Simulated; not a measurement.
C3H5BrO, SMILES `C=C(Br)CO`. The species carries charge 0 and has multiplicity 1.

Cartesian coordinates in Å:
```
C -0.508 0.574 1.457
C -0.487 0.104 0.223
Br -2.075 -0.573 -0.578
C 0.701 0.050 -0.685
O 1.017 -1.247 -1.122
H -1.410 0.611 2.053
H 0.412 0.940 1.899
H 1.569 0.415 -0.131
H 0.531 0.727 -1.534
H 0.248 -1.601 -1.582
```

**Question.** What are the harmonic wavenumbers in cm⁻¹ at PBE0-D4/def2-TZVP (finite differences of forces, unscaled)? (Best estimate.)

**Answer.** The calculation gave: 105, 201, 324, 347, 353, 549, 595, 716, 920, 936, 993, 1096, 1165, 1232, 1364, 1398, 1436, 1480, 1719, 3007, 3107, 3166, 3263, 3820.

**Question.** Is this a minimum?

**Answer.** Yes, all 24 modes are real.

**Question.** Give the ideal-gas thermochemistry at 298.15 K and 1 bar (rigid rotor, harmonic oscillator; point group C1, symmetry number 1).

**Answer.** Zero-point energy 199.1 kJ/mol; H(298) − E = 217.1 kJ/mol; entropy 330.4 J/(mol·K), of which translation 170.2, rotation 114.2, vibration 45.9; G(298) − E = 118.6 kJ/mol.

Wall-clock times of runs on this molecule (10 atoms): PBE0-D4/def2-TZVP relaxation, 36 s; PBE0-D4/def2-TZVP vibrational analysis, 2.7 min. They ran on 4 threads of Arm Neoverse V2. The hosts were shared, and the program was a development build.
